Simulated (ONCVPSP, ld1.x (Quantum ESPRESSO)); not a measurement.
## Hardness and transferability of assorted potentials

Generated with ld1.x 7.5 (TM, RRKJ, ultrasoft, PAW), atompaw 4.2 or ONCVPSP 4.0.1. The cutoff is in Ry: for ld1.x and atompaw files where the sum of valence levels is converged to 10 mRy in a Bessel basis, for ONCV files where the hardest occupied wave has 1 mHa per electron of residual kinetic energy. The error is the largest all-electron minus pseudo excitation energy over each file’s own four to seven test configurations (ionisations up to +4, promotions, holes and added fractions of an electron), all of which were solved. The labels leave out finer settings (local radius, basis sizes, second energies), which also bear on the numbers. Spin-polarised tests are not counted. The rows are a selection from randomly drawn settings: files with unsolved tests, undetermined cutoffs or missed reference levels are left out.

A true bound ghost makes a file unfit for plane-wave use even where its test errors are small: the radial tests pick states by their node count and pass the ghost by.

| element | potential | cutoff (Ry) | largest error (meV) | bound ghosts |
| --- | --- | --- | --- | --- |
| Cl | ONCV, PBEsol, scalar-relativistic, rc 1.40/1.45 (sp), local smoothed, core correction no, reference 3s2 3p4, qcut 5.6/4.6, projectors 1/1 | 33 | +47 | none |
| Te | ONCV, PBE, scalar-relativistic, rc 1.10/1.25/1.30/1.20 (spdf), local smoothed, core correction yes, reference 4s2 4p6 4d10 5s2 5p4, qcut 8.6/9.5/14.5/9.2, projectors 2/2/2/2 | 113 | -23 | none |
| Ce | ONCV, LDA (Perdew-Zunger), scalar-relativistic, rc 2.60/1.95/1.40/2.64 (spdf), local smoothed, core correction yes, reference 4d10 5s2 5p6 5d2 6s2, qcut 4.2/4.9/9.5/5.5, projectors 2/2/2/2 | 83 | +1815 | s |
| Bi | ONCV, PBEsol, fully relativistic, rc 1.75/2.45/1.85 (spd), local smoothed, core correction yes, reference 5d10 6s2 6p3, qcut 3.2/3.6/8.4, projectors 2/2/3 | 51 | -11 | s |
| No | ONCV, PBE, scalar-relativistic, rc 1.30/1.75/1.40/1.10 (spdf), local smoothed, core correction yes, reference 5f14 6s2 6p6, qcut 4.4/3.8/5.9/16.4, projectors 2/2/2/3 | 193 | +45 | s, p, d |

Question: Fill in the row for B: PAW, LDA (PZ), scalar-relativistic, rc 1.25/2.60/2.20 (spd), local smoothed, core correction yes, reference 2s2 2p1.

Answer: cutoff 18 Ry, largest error -7.8 meV, bound ghosts: none.

Question: Fill in the row for Mg: ONCV, PBE, scalar-relativistic, rc 0.65/1.25 (sp), local smoothed, core correction yes, reference 2s2 2p6, qcut 10.8/13.5, projectors 2/2.

Answer: cutoff 563 Ry, largest error -139 meV, bound ghosts: none.

Timing: 7 timed runs behind this needed 1.6 to 7.6 s of wall time each (median 6.7 s), on one thread (processor not recorded).
